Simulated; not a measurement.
Isoelectronic series with 73 electrons, each ion in its NIST ground configuration. Method: scalar-relativistic Kohn-Sham, LDA (Slater exchange, Perdew-Wang correlation), spin-unpolarised, spherical densities, point nucleus; computed with a radial shooting solver on a logarithmic mesh with Libxc functionals. Total energies (hartree) and mean radii <r> (bohr) (* marks an orbital that is empty in some or all of the ions):

ion	configuration	E (hartree)	5d	6s*	4f
Ta	[Xe] 4f14 5d3 6s2	-15595.3444	2.247	3.279	0.6394
W+	[Xe] 4f14 5d4 6s1	-16132.7607	1.965	2.941	0.6077
Re2+	[Xe] 4f14 5d5	-16681.6406	1.782	2.683	0.5804
Os3+	[Xe] 4f14 5d5	-17241.9483	1.609	2.439	0.5559
Ir4+	[Xe] 4f14 5d5	-17813.7202	1.482	2.249	0.5339
Pt5+	[Xe] 4f14 5d5	-18397.0399	1.382	2.095	0.5142
Au6+	[Xe] 4f14 5d5	-18992.0023	1.300	1.967	0.4963
Hg7+	[Xe] 4f14 5d5	-19598.7114	1.231	1.857	0.4798
Tl8+	[Xe] 4f14 5d5	-20217.2790	1.171	1.762	0.4647
Pb9+	[Xe] 4f14 5d5	-20847.8245	1.118	1.678	0.4507
Bi10+	[Xe] 4f14 5d5	-21490.4744	1.071	1.603	0.4377
Po11+	[Xe] 4f14 5d5	-22145.3620	1.029	1.536	0.4255
At12+	[Xe] 4f14 5d5	-22812.6282	0.9908	1.475	0.4142
Rn13+	[Xe] 4f14 5d5	-23492.4208	0.9560	1.419	0.4035
Fr14+	[Xe] 4f14 5d5	-24184.8954	0.9239	1.368	0.3934
Ra15+	[Xe] 4f14 5d5	-24890.2156	0.8944	1.321	0.3839
Ac16+	[Xe] 4f14 5d5	-25608.5531	0.8669	1.277	0.3749
Th17+	[Xe] 4f14 5d5	-26340.0886	0.8414	1.237	0.3663
Pa18+	[Xe] 4f14 5d5	-27085.0119	0.8175	1.199	0.3582
U19+	[Xe] 4f14 5d5	-27843.5227	0.7951	1.163	0.3505
Np20+	[Xe] 4f14 5d5	-28615.8313	0.7741	1.130	0.3431
Pu21+	[Xe] 4f14 5d5	-29402.1591	0.7543	1.098	0.3361

5d drops below 6s between W+ and Re2+.

Time and hardware: 22 timed runs behind this needed 0.13 to 0.21 s of wall time each (median 0.15 s), on one thread (processor not recorded).
